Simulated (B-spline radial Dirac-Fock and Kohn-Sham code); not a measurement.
**Compton profile of Sg⁷⁰⁺**

System: seaborgium as Sg⁷⁰⁺, configuration 1s2 2s2 2p6 3s2 3p6 3d10 4s2 4p6 (predicted ground configuration).

The run's input, task.json:

```json
{"items": [{
  "Z": 106,
  "q": 70,
  "cfg": [[1, 0, 2], [2, 0, 2], [2, 1, 6], [3, 0, 2], [3, 1, 6], [3, 2, 10], [4, 0, 2], [4, 1, 6]],
  "A": 269,
  "rrms": 5.9666,
  "do": ["scatter"],
  "s": [0.0, 0.05, 0.1, 0.15, 0.2, 0.25, 0.3, 0.35, 0.4, 0.45, 0.5, 0.6, 0.7, 0.8, 0.9, 1.0, 1.1, 1.2, 1.4, 1.6, 1.8, 2.0, 2.5, 3.0, 3.5, 4.0, 5.0, 6.0],
  "pz": [0, 0.1, 0.2, 0.3, 0.4, 0.5, 0.6, 0.8, 1.0, 1.2, 1.4, 1.6, 1.8, 2.0, 2.5, 3.0, 4.0, 5.0, 7.0, 10.0, 15.0, 20.0, 30.0, 40.0, 60.0, 100.0],
  "hv_scatter": [1000, 2000, 8047.8, 17479.3, 20000, 30000, 50000, 100000]
}]}
```

Run with: `python xray_run.py task.json out`

Method: the impulse approximation on relativistic Hartree-Fock (Dirac-Fock) wave functions, averaged over the configuration. Computed with a radial B-spline solver. pz is in atomic units of momentum; subshell profiles are per electron, for a selection of subshells; open shells are spread over both j values by their weights.

| pz | J total | J 2s1/2 | J 2p1/2 | J 3d5/2 | J 4p3/2 |
| --- | --- | --- | --- | --- | --- |
| 0 | 1.068 | 0.0212 | 0.00994 | 0.0206 | 0.0546 |
| 0.6 | 1.066 | 0.0212 | 0.00994 | 0.0206 | 0.0546 |
| 0.8 | 1.064 | 0.0212 | 0.00994 | 0.0206 | 0.0545 |
| 1 | 1.062 | 0.0212 | 0.00994 | 0.0206 | 0.0545 |
| 1.2 | 1.059 | 0.0212 | 0.00994 | 0.0206 | 0.0545 |
| 1.4 | 1.055 | 0.0211 | 0.00994 | 0.0206 | 0.0545 |
| 1.6 | 1.051 | 0.0211 | 0.00994 | 0.0206 | 0.0544 |
| 1.8 | 1.046 | 0.0211 | 0.00994 | 0.0206 | 0.0543 |
| 2 | 1.041 | 0.0211 | 0.00994 | 0.0206 | 0.0542 |
| 2.5 | 1.026 | 0.0210 | 0.00994 | 0.0206 | 0.0536 |
| 3 | 1.006 | 0.0208 | 0.00994 | 0.0206 | 0.0527 |
| 4 | 0.9578 | 0.0206 | 0.00994 | 0.0205 | 0.0496 |
| 5 | 0.8979 | 0.0202 | 0.00993 | 0.0205 | 0.0445 |
| 7 | 0.7624 | 0.0193 | 0.00992 | 0.0205 | 0.0303 |
| 10 | 0.5884 | 0.0175 | 0.00988 | 0.0200 | 0.0121 |
| 15 | 0.4254 | 0.0139 | 0.00967 | 0.0173 | 0.00595 |
| 20 | 0.3008 | 0.0102 | 0.00923 | 0.0128 | 0.00455 |
| 30 | 0.1400 | 0.00442 | 0.00767 | 0.00483 | 0.000711 |
| 40 | 0.07437 | 0.00164 | 0.00572 | 0.00149 | 0.000460 |
| 60 | 0.02699 | 0.000500 | 0.00265 | 0.000149 | 0.000240 |
| 100 | 0.007052 | 0.000404 | 0.000546 | 3.67e-06 | 2.53e-05 |

J(0) = 1.068. The 4p3/2 subshell gives the largest part, 20 %.

Mean momentum ⟨p⟩ by subshell (a.u.): 1s1/2 152, 2s1/2 53.6, 2p1/2 68.6, 2p3/2 49.0, 3s1/2 26.1, 3p1/2 30.9, 3p3/2 25.3, 3d3/2 30.1, 3d5/2 28.6, 4s1/2 15.8, 4p1/2 17.7, 4p3/2 15.6.
